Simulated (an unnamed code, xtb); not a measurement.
One start, two levels: Si(SiH3)4, start shape: trigonal monopyramidal.

```xyz
17

Si    -0.1943    -0.4118    -0.4334
Si     0.5169     1.0956     1.1533
H      0.7432     0.3929     2.4359
H      1.7800     1.7243     0.7064
H     -0.5146     2.1406     1.3392
Si    -0.3157     1.2812    -1.9874
H      0.0893     2.5585    -1.3590
H      0.5899     0.9795    -3.1184
H     -1.7046     1.3958    -2.4855
Si    -2.0260    -0.9149     0.8655
H     -2.8503    -1.9368     0.1824
H     -1.5748    -1.4398     2.1736
H     -2.8325     0.3078     1.0770
Si     1.7589    -1.6016    -0.1784
H      1.7471    -2.7709    -1.0856
H      2.9121    -0.7344    -0.5075
H      1.8753    -2.0658     1.2220
```
Charge 0, spin multiplicity 1.

With GFN2-xTB as run in xtb 6.7.1 the first stationary point (first-order saddle, 45i cm⁻¹; tetrahedral at the central Si, with one SiH3 group eclipsed) lies 79.1 kJ/mol below the start; after following the imaginary mode down by a further 0.86 kJ/mol, the intended bonds are there, in a shape that is tetrahedral; point group Td.

**Question.** What does PBE0/def2-TZVP, restricted in the unnamed code give from the same start?

**Answer.** The same connectivity: the first stationary point (first-order saddle, 81i cm⁻¹; tetrahedral at the central Si, with one SiH3 group eclipsed) lies 51.0 kJ/mol below the start; after following the imaginary mode down by a further 2.99 kJ/mol, the intended bonds are there, in a shape that is tetrahedral; point group Td.
Bonds (Å): Si1–Si2 2.341, Si1–Si6 2.342, Si1–Si10 2.341, Si1–Si14 2.341, Si2–H3 1.488, Si2–H4 1.488, Si2–H5 1.488, Si6–H7 1.488, Si6–H8 1.488, Si6–H9 1.488, Si10–H11 1.488, Si10–H12 1.488, Si10–H13 1.488, Si14–H15 1.488 (the first ones only); angles (°): Si2–Si1–Si6 109.5, Si2–Si1–Si10 109.5, Si2–Si1–Si14 109.5, Si6–Si1–Si10 109.5, Si6–Si1–Si14 109.4, Si10–Si1–Si14 109.4, Si1–Si2–H3 110.3, Si1–Si2–H4 110.3, Si1–Si2–H5 110.3, H3–Si2–H4 108.6, H3–Si2–H5 108.6, H4–Si2–H5 108.6, Si1–Si6–H7 110.3, Si1–Si6–H8 110.3 (the first ones only).  Bonds are judged by distance (1.2 times the sum of covalent radii, 1.32 for bridging hydrogen, 1.5 where pieces are held stiffly; atoms across a flat four-ring of two O, N, S or halogen bridges, and doubly bridged s-block atoms, are not joined).
